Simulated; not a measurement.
Kinetic energies: the exact non-interacting value of the Kohn-Sham orbitals and orbital-free approximations, as 100 (|E| - |E exact|)/|E exact|, negative where the magnitude is too small. Species: Sn3+ [Kr] 4d10 5s1; Eu+ [Xe] 4f7 6s1. All-electron calculation, non-relativistic Kohn-Sham, exchange-only PBE, spin-polarised, spherical densities, point nucleus. Program: a radial shooting solver on a logarithmic mesh with Libxc functionals. Every spin shell is full or empty, so the densities are truly spherical. Functionals are evaluated on that one density, not self-consistently.

functional,Sn3+,Eu+
exact (hartree),6020.43,10422.8
Thomas-Fermi,-5.29,-5.02
von Weizsacker,-58.42,-61.50
TF + vW,+36.29,+33.48
TF + vW/9,-0.67,-0.74
LC94,+0.07,-0.01
revAPBEK,+0.31,+0.19
Perdew 92,-0.66,-0.73
Pearson,-0.91,-0.93
PG1,+15.09,+13.66
DePristo-Kress,-0.09,-0.20
Ernzerhof,-0.39,-0.50

Run times: of two timed runs behind this, the shorter took 0.29 s of wall time and the longer 0.37 s, on one thread (processor not recorded).
